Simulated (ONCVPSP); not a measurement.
Lu (Z = 71) ONCV: all-electron and pseudo phase curves

- Element: lutetium
- Generator: ONCVPSP 4.0.1
- Type: optimised norm-conserving Vanderbilt (ONCV)
- Functional: PBE
- Relativity: fully relativistic
- Frozen core: [Kr] 4d10
- Valence charge: 25
- Reference configuration: 4f14 5s2 5p6 5d1 6s2
- Partial waves: 5s+6s: rc 2.05 bohr, ncon 4, nbas 8, qcut 6.9 1/bohr, 2 projectors; 5p: rc 1.40 bohr, ncon 4, nbas 6, qcut 5.3 1/bohr, 3 projectors, debl 3.8 Ha; 5d: rc 2.65 bohr, ncon 5, nbas 10, qcut 6.3 1/bohr, 2 projectors, debl 1.6 Ha; 4f: rc 1.10 bohr, ncon 5, nbas 9, qcut 13.7 1/bohr, 3 projectors, debl 0.4 Ha
- Local potential: polynomial inside 0.80 bohr (lpopt 5, dvloc0 3 Ha)
- Core correction: Teter function fitted to the true core (icmod 2), fcfact 0.4

Open shells are filled in proportion to 2j + 1.

The phase is arctan(r·R′/R) of the radial function R(r), unwrapped; energies in Ha, scanned from -4 to 5 Ha. A pole is an energy at which the radial function vanishes at the test radius. The pseudo phase is shifted by a multiple of π to meet the all-electron one at the reference energy, and phase errors are pseudo minus all-electron; the curves can meet again beyond the range given. Levels narrower than the energy grid can be missing from the lists of poles.

Q: For each channel, where are the poles, and over which energies does the pseudopotential scatter like the atom?

A:

| channel | radius (bohr) | reference energy (Ha) | poles, all-electron | poles, pseudo | unbroken range about the reference energy with phases within 0.05 rad | phase error 1 Ha above the reference energy (rad) |
| --- | --- | --- | --- | --- | --- | --- |
| s | 2.08 | -0.17 | -2.06, 3.76 | -2.06, 3.70 | the whole range | -0.001 |
| p3/2 | 1.42 | -1.09 | 2.05 | 2.05 | the whole range | -0.000 |
| p1/2 | 1.42 | -1.34 | 1.22 | 1.22 | the whole range | -0.000 |
| d5/2 | 2.70 | -0.06 | 0.39, 3.52 | 0.39, 3.52 | the whole range | -0.000 |
| d3/2 | 2.70 | -0.07 | 0.35, 3.45 | 0.35, 3.45 | the whole range | +0.000 |
| f7/2 | 1.12 | -0.33 | 0.55 | 0.55 | the whole range | -0.000 |
| f5/2 | 1.12 | -0.38 | 0.46 | 0.46 | the whole range | -0.000 |

Note: ghosts flagged at negative energy: s at -250.5 eV, f5/2 at -1.52 eV; GHOST(+) flagged for p3/2 at 253.8 eV, p1/2 at 354.5 eV. A true bound ghost makes a file unfit for plane-wave use.

Phases in the f5/2 channel:

```tsv
E (Ha)	all-electron	pseudo
-3.98	1.130	1.129
-3.74	1.108	1.107
-3.50	1.082	1.082
-3.26	1.052	1.052
-3.02	1.015	1.015
-2.78	0.971	0.971
-2.54	0.914	0.914
-2.30	0.841	0.841
-2.06	0.741	0.741
-1.82	0.602	0.601
-1.58	0.398	0.398
-1.34	0.102	0.102
-1.10	-0.282	-0.282
-0.86	-0.673	-0.673
-0.62	-0.981	-0.981
-0.38	-1.196	-1.196
-0.14	-1.345	-1.345
0.10	-1.453	-1.453
0.34	-1.536	-1.536
0.58	-1.602	-1.602
0.82	-1.657	-1.657
1.06	-1.706	-1.706
1.30	-1.750	-1.750
1.54	-1.791	-1.791
1.78	-1.832	-1.832
2.02	-1.873	-1.873
2.26	-1.915	-1.915
2.50	-1.960	-1.960
2.74	-2.008	-2.008
2.98	-2.061	-2.061
3.22	-2.121	-2.121
3.46	-2.190	-2.189
3.70	-2.270	-2.269
3.94	-2.365	-2.363
4.18	-2.477	-2.474
4.42	-2.610	-2.605
4.66	-2.765	-2.759
4.90	-2.941	-2.932
```

Time and hardware: the ONCVPSP run behind this took 10 s on one thread (processor not recorded).
